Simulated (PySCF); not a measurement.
Removing the step error of a finite difference

System: H2AlCl2FO, singlet, at a GFN2-xTB geometry (such geometries of metal compounds can be far from the true shape). Level: HF/6-31G, polarisability (PySCF). Sums are taken with unrounded values, so a last digit can differ.

Second differences of the energy in a field along z gave a polarisability along z of 41.434 bohr³ at step 0.005 and 42.184 bohr³ at step 0.05 (atomic units).

Problem. Extrapolate to zero step.

Solution. The leading error of a symmetric difference goes as h², so A(h) = A0 + c h². Then c = (42.184 - (41.434))/(0.05² - 0.005²) = 303 (atomic units) and A0 = 41.434 - c × 0.005² = 41.426 bohr³. The analytic value from the same program and level is 41.427 bohr³: the smaller step missed it by 0.007, the extrapolation by -0.001.
